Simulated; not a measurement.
All-electron atom: the seaborgium ion Sg2+ in [Rn] 5f14 6d3 7s1 (the NIST ground configuration). Method: scalar-relativistic Kohn-Sham, PBEsol, spin-unpolarised, spherical densities, finite nucleus; Fermi nuclear charge, rms radius 5.97 fm (estimated from 0.836 A^(1/3) + 0.57 fm); computed with a radial shooting solver on a logarithmic mesh with Libxc functionals.

X-ray form factor f0, the Fourier transform of the density (f0(0) = 104):

sin(theta)/lambda (1/angstrom),f0 (electrons)
0.05,102.907
0.1,99.919
0.15,95.706
0.2,90.927
0.25,86.025
0.3,81.236
0.4,72.407
0.5,64.821
0.6,58.473
0.8,48.751
1,41.769
1.25,35.369
1.5,30.384
2,22.535

Run time: the calculation behind this took 0.15 s on one thread (processor not recorded).
